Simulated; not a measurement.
# Which is lower?

The two ends of one reaction step of CH7AlO3, closed shell (PBE0-D4/def2-TZVP).

A:

Al1  (-0.901, -0.418, 0.727)
C2  (1.184, 0.857, -1.064)
O3  (-1.842, -0.715, -0.645)
O4  (0.173, -1.531, 1.424)
H5  (0.457, 1.500, -0.564)
O6  (-1.186, 1.039, 1.533)
H7  (0.782, 0.527, -2.021)
H8  (2.098, 1.430, -1.221)
H9  (1.435, -0.011, -0.447)
H10  (-1.787, -1.507, -1.173)
H11  (0.335, -2.412, 1.095)
H12  (-0.747, 1.241, 2.357)
(Å)

B:

```xyz
12
angstrom
Al -0.2313 -0.3928 -0.0859
C 1.2111 0.4231 -1.1191
O -1.5168 -1.0257 -1.0208
O 0.0963 -1.0974 1.4748
H -0.4677 1.9695 0.9028
O -0.9333 1.1333 1.0045
H 0.8341 1.1438 -1.8520
H 1.9509 0.9343 -0.4945
H 1.7556 -0.3368 -1.6889
H -2.2593 -1.4814 -0.6304
H 0.2556 -2.0224 1.6415
H -0.6952 0.7525 1.8679
```

Program: an electronic-structure code. Basis: def2-TZVPP. Cores are frozen in the correlated methods. B3LYP uses VWN-RPA correlation.

Which structure is lower at CCSD(T), and by how much? (To be estimated.)

The calculation gives: A, by 13.84 kcal/mol (electronic energy, against the other). By their contacts, A is a complex of AlH₃O₃ ([OH][Al]([OH])[OH]) + CH₄ and B is CH₇AlO₃ ([CH3][Al]([OH])([OH])[OH2]).

All methods give the same order:

| method | E(B) − E(A) (kcal/mol) |
| --- | --- |
| SPW92 | 8.19 |
| PBE-D4 | 12.98 |
| BLYP-D4 | 16.33 |
| r2SCAN-D4 | 13.82 |
| B97M-V | 14.37 |
| PBE0-D4 | 12.43 |
| B3LYP-D4 | 15.50 |
| r2SCAN0-D4 | 13.18 |
| BHLYP-D4 | 15.08 |
| CAM-B3LYP-D4 | 14.50 |
| wB97X-V | 13.69 |
| wB97M-V | 13.13 |
| B2PLYP | 15.36 |
| PBE-QIDH | 12.74 |
| RPA on PBE | 14.26 |
| HF | 17.85 |
| MP2 | 14.40 |
| CCSD | 14.35 |
| CCSD(T) | 13.84 |

T1 diagnostic: at most 0.012.

Labels in which every atom is bracketed show which atoms are joined, not bond orders.

For scale, one of the runs: CCSD(T)/def2-TZVPP, 264 basis functions, launched by `dft run in.yaml --threads 8 --pin off --events-out ev --progress --plain --max-ram 19148MiB`. Hardware: 8 CPU threads of an AMD EPYC 9R45, shared host. Wall time 33 s; peak host memory 6.7 GiB.
